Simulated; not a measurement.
CH₅FOSSi, SMILES `C[Si](O)(F)S`, relaxed with RKS PBE-D4/def2-SVP from a rough embedded geometry. The force threshold is 0.03 eV/Å; the program also tests the step.

Charge 0, multiplicity 1.

Start:

```xyz
10

C    -1.137    0.567   -0.680
Si    0.192   -0.271    0.178
O     0.734    0.558    1.470
F    -0.303   -1.693    0.767
S     1.855   -0.671   -1.097
H    -1.478   -0.006   -1.604
H    -0.783    1.547   -1.118
H    -1.966    0.762   -0.091
H     0.275    0.439    2.323
H     2.611   -1.231   -0.148
```

Q: How much energy does the relaxation release, and in how many steps? (Best estimate.)

A: The calculation gave: 27.30 kJ/mol, in 6 steps, 1 of them rejected.

Q: Which bonds change most? (Best estimate.)

A: the program gave: C1–H8 from 1.035 to 1.109 Å; C1–Si2 from 1.790 to 1.863 Å; Si2–O3 from 1.628 to 1.672 Å; C1–H6 from 1.140 to 1.109 Å.

Q: Give the relaxed structure. (Best estimate.)

A: Computed: 
```xyz
10

C    -1.138    0.581   -0.751
Si    0.192   -0.320    0.191
O     0.837    0.518    1.487
F    -0.480   -1.685    0.816
S     1.814   -0.765   -1.132
H    -1.456   -0.008   -1.635
H    -0.770    1.566   -1.098
H    -2.028    0.743   -0.111
H     0.366    0.385    2.330
H     2.664   -1.014   -0.096
```
